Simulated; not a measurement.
Reaction (redistribution): `CN[SiH2]F` + `[CH3][SnH2][GaH2]` → `[CH3][SnH2][SiH2]F` + `C[NH][GaH2]`

Computed with an electronic-structure code on PBE0-D4/def2-TZVP structures; ΔE is electronic, products minus reactants. CBS: MP2 limit from def2 TZ/QZ plus the TZ coupled-cluster correction, frozen cores. Functionals use def2-TZVPP. Elements past krypton have def2 core potentials. For Ga, Sn outer-core shells are correlated without core-valence functions, which leaves a few kJ/mol of doubt a bond. Scalar relativity is left out up to krypton. One conformer a species, not always the lowest.

Problem. Is it downhill or uphill in electronic energy at CCSD(T)/CBS, and by how much? (An estimate is asked.)

Solution. Computed: Uphill: ΔE = +12.6 kcal/mol.

Problem. What do these levels give: PBE-D4, PBE0-D4, ωB97X-V, ωB97M-V, B2PLYP, PBE, r2SCAN, MP2/def2-TZVPP, SCS-MP2/def2-TZVPP, CCSD/def2-TZVPP, CCSD(T)/def2-TZVPP, HF/CBS(def2)? (Estimate.)

Solution. Computed: PBE-D4 11.0, PBE0-D4 12.8, ωB97X-V 12.7, ωB97M-V 14.2, B2PLYP 13.2, PBE 11.1, r2SCAN 12.2, MP2/def2-TZVPP 13.0, SCS-MP2/def2-TZVPP 13.2, CCSD/def2-TZVPP 13.3, CCSD(T)/def2-TZVPP 12.6, HF/CBS(def2) 16.7 kcal/mol.

Largest T1 diagnostic among the species: 0.015.

In def2-TZVPP, CCSD(T) changes the Hartree–Fock value by −4.2 kcal/mol (the triples alone add −0.8 kcal/mol) and MP2 changes it by −3.8 kcal/mol. From PBE to PBE0 (25 % exact exchange), in def2-TZVPP and without D4, ΔE moves by +1.8 kcal/mol.

Wall-clock times of runs on species here (9 to 11 atoms): PBE-D4/def2-TZVPP single point (4 runs), 1.6 to 4.6 s each; B97M-V/def2-TZVPP single point (3 runs), 6.5 to 19 s each; PBE0-D4/def2-TZVP relaxation (4 runs), 15 s to 3.3 min each; PBE0-D4/def2-TZVP vibrational analysis (3 runs), 68 s to 4.2 min each. They ran on 2 to 4 threads of various AMD EPYC and Arm Neoverse processors. The hosts were shared with other jobs. The program was a development build.
